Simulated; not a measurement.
GaH2(iPr) (C3H9Ga), relaxed as a singlet with RKS PBE0-D4/def2-SVP, starting from the GFN2-xTB geometry. Force threshold 0.02 eV/Å.

Start:

```tsv
atom	x (Å)	y (Å)	z (Å)
Ga1	0.425	1.501	-1.081
H2	1.632	2.460	-1.487
H3	-0.956	1.929	-1.749
C4	0.472	-0.148	0.149
C5	-0.188	-1.314	-0.599
C6	-0.304	0.146	1.439
H7	1.501	-0.429	0.415
H8	0.422	-1.619	-1.453
H9	-1.171	-1.011	-0.972
H10	-0.324	-2.175	0.056
H11	-0.382	-0.750	2.059
H12	0.191	0.927	2.021
H13	-1.316	0.484	1.202
```

Task: Estimate the energy that the relaxation releases and the steps that it takes.

Result: 2.2 kcal/mol, in 6 steps; 11 s on 4 threads of Arm Neoverse V1 on a shared host. No frequencies were taken in this run, so the end may be a saddle point.

Task: Does the start keep its bonding?

Result: By distances, no bond broke or formed. The bond that changes most is Ga1–C4, from 2.06 to 1.99 Å (atoms count from 1).

Task: Predict the relaxed structure.

Result: 
```xyz
13

Ga    0.4254    1.4917   -1.0613
H     1.7156    2.3622   -1.3164
H    -0.9411    1.9272   -1.7271
C     0.4291   -0.1239    0.1001
C    -0.1940   -1.3209   -0.6145
C    -0.3061    0.1856    1.4052
H     1.4806   -0.3599    0.3399
H     0.3586   -1.6056   -1.5249
H    -1.2370   -1.1200   -0.9125
H    -0.2135   -2.2105    0.0414
H    -0.3241   -0.6980    2.0691
H     0.1643    1.0042    1.9750
H    -1.3578    0.4679    1.2262
```
Bond lengths: 2 × C–C 1.53 Å; 1 × C–Ga 1.99 Å; 7 × C–H 1.10 to 1.11 Å; 2 × Ga–H 1.58 Å.
